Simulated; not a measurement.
Consider the formal exchange of groups at a C–Si bond: `C#CC[SiH2]C` + `FC(F)[SiH3]` → `C[SiH2]C(F)F` + `C#CC[SiH3]`.

Gas-phase electronic energies from the program, PBE0-D4/def2-TZVP geometries. CCSD(T)/CBS adds triple-zeta CCSD(T) − MP2 to the extrapolated MP2 energy (def2 sets, frozen cores). DFT in def2-TZVPP. B3LYP here is the variant with VWN-RPA as its local correlation; programs differ in this. Each species was taken in one conformer, which may not be the lowest.

| level | ΔE (eV) |
| --- | --- |
| B3LYP-D4 | 0.00 |
| PBE0 | -0.01 |

Question: What does CCSD(T)/CBS give? (Estimate.)

Answer: the program gave: 0.00 eV. The listed levels differ from it by 0.00, -0.01 eV.

Largest T1 diagnostic among the species: 0.012.

CCSD(T)/CBS has its own doubt, a few kJ/mol and more with outer-core shells, so smaller differences from it don't rank the levels.

Wall-clock times of runs on species here: PBE0-D4/def2-TZVP vibrational analysis (2 runs), 77 s to 1.9 min each. They ran on 2 threads of AMD EPYC 7B13 or AMD EPYC 9R14. Shared hosts; development build.
